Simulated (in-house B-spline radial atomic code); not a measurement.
Whole-atom quantities along the 79-electron series, configuration [Xe] 4f14 5d10 5f1. Computed with a B-spline radial code for spherical atoms: non-relativistic Hartree-Fock, average of the configuration, point nuclei.

For ions that NIST doesn't list, the configuration is carried over from the isoelectronic series.

This level leaves out relativity, spin-orbit splitting included, which matters for heavy ions.

| ion | Z | E/Z² (Eh) | Σ<r²> (bohr²) | n(0)/Z³ (bohr⁻³) | Lamb diamagnetic shielding (ppm) | repulsion over attraction |
| --- | --- | --- | --- | --- | --- | --- |
| Ds31+ | 110 | -3.2091 | 9.6693 | 0.72596 | 14429.5 | 0.13151 |
| Rg32+ | 111 | -3.2179 | 9.3686 | 0.72617 | 14585.5 | 0.13062 |
| Cn33+ | 112 | -3.2265 | 9.0825 | 0.72638 | 14741.4 | 0.12973 |
| Fl35+ | 114 | ? | ? | ? | ? | ? |
| Mc36+ | 115 | ? | ? | ? | ? | ? |
| Lv37+ | 116 | -3.2599 | 8.0659 | 0.7272 | 15365 | 0.12628 |
| Ts38+ | 117 | -3.268 | 7.8398 | 0.72739 | 15520.9 | 0.12544 |
| Og39+ | 118 | -3.276 | 7.6235 | 0.72759 | 15676.7 | 0.12461 |

(1) Fill in the row of Fl35+.

(2) Fill in the row of Mc36+.

(3) With what power of Z does the column «Σ<r²> (bohr²)» change over this range?

## Answers

(1) E/Z² (Eh): -3.2435; Σ<r²> (bohr²): 8.5503; n(0)/Z³ (bohr⁻³): 0.7268; Lamb diamagnetic shielding (ppm): 15053.2; repulsion over attraction: 0.12799.

(2) E/Z² (Eh): -3.2517; Σ<r²> (bohr²): 8.3025; n(0)/Z³ (bohr⁻³): 0.727; Lamb diamagnetic shielding (ppm): 15209.1; repulsion over attraction: 0.12713.

(3) A fit of the logarithm of its size against log Z from Z = 110 to 118 has slope -3.39. Unscreened non-relativistic hydrogenic orbitals would give -2.

Cost: 8 timed runs behind this needed 0.07 to 0.23 s of wall time each (median 0.11 s), on one thread (processor not recorded).
